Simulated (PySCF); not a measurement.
C7H7, charge +1, singlet, geometry from GFN2-xTB (a state made from the parent by changing its charge). Base run: DF-PBE/6-31G* (PySCF).

The PySCF input:
```python
from pyscf import gto, scf, dft

mol = gto.Mole()
mol.atom = '''
    C     2.341298   -0.216557    0.050682
    C     0.983721   -0.090989    0.021295
    C     0.365458    1.203046   -0.097174
    C    -0.998848    1.314949   -0.125493
    C    -1.796707    0.166185   -0.038893
    C    -1.227442   -1.109030    0.077300
    C     0.134192   -1.249261    0.107990
    H     2.990704    0.645080   -0.013569
    H     2.818365   -1.182385    0.139319
    H     0.997658    2.076426   -0.162660
    H    -1.467050    2.283766   -0.214261
    H    -2.873171    0.265752   -0.062196
    H    -1.868696   -1.975229    0.142052
    H     0.592154   -2.223475    0.197075
'''
mol.basis = '6-31g*'
mol.charge = 1
mol.spin = 0
mol.verbose = 5
mol.build()

mf = dft.RKS(mol)
mf.xc = 'pbe'
mf = mf.density_fit(auxbasis='def2-universal-jkfit')
mf.kernel()
```

Each row names what was changed in the base input (with any setting that the change needs).

```csv
change,basis functions,E (Eh),HOMO (eV),HOMO-LUMO gap (eV),core-seconds (rough)
base,112,-270.28977,-11.83,2.24,30
basis = 6-31G,77,-270.24376,-11.88,2.28,20
basis = pcseg-0,77,-269.63334,-12.23,2.32,20
basis = LANL2DZ,77,?,-11.98,2.28,20
basis = 3-21G,77,?,-12.01,?,20
basis = 6-31G**,133,-270.29989,-11.84,2.24,30
basis = cc-pVDZ,133,-270.30819,-11.95,2.24,30
basis = 6-31+G*,?,?,?,2.25,30
basis = 6-311G**,168,-270.35502,-11.98,2.24,40
basis = aug-pcseg-1,224,?,-12.01,2.25,50
basis = aug-cc-pVDZ,224,-270.31951,-11.97,2.24,50
"basis = 6-311+G(2d,p)",231,-270.36351,-11.98,2.24,50
basis = def2-TZVP,259,-270.38593,-11.98,2.24,60
```

Q: Complete the blanks.

A: 
- basis = LANL2DZ, E (Eh): -270.25675
- basis = 3-21G, E (Eh): -268.80730
- basis = 3-21G, HOMO-LUMO gap (eV): 2.30
- basis = 6-31+G*, basis functions: 140
- basis = 6-31+G*, E (Eh): -270.29420
- basis = 6-31+G*, HOMO (eV): -11.94
- basis = aug-pcseg-1, E (Eh): -270.24889

Totals compare only among sets that treat the same electrons; sets with core potentials leave the core out.
